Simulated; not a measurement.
Correlation energies from several functionals, in hartree. Species: Ru26+ [Ar]; Hs2+ [Rn] 5f14 6d5 7s1. Calculated with a radial shooting solver on a logarithmic mesh with Libxc functionals: non-relativistic Kohn-Sham, exchange-only B88, spin-polarised, spherical densities, point nucleus. Every spin shell is full or empty, so the densities are truly spherical. Functionals are evaluated on that one density, not self-consistently.

functional     Ru26+     Hs2+
PW92         -2.0402  -11.557
VWN5         -2.0484  -11.602
Wigner      -0.99282  -5.6334
Chachiyo     -2.0213  -11.440
PBE         -0.86636  -6.9895
PBEsol       -1.0146  -7.7692
OP (B88)    -0.92089  -5.8054
TPSS        -0.87144  -6.9787
revTPSS     -0.88179  -7.0240
SCAN        -0.86352  -7.0456
r2SCAN      -0.87197  -7.0451
B95          -1.2359  -8.7515

Cost: of two timed runs behind this, the shorter needed 0.07 s of wall time and the longer 0.24 s, on one thread (processor not recorded).
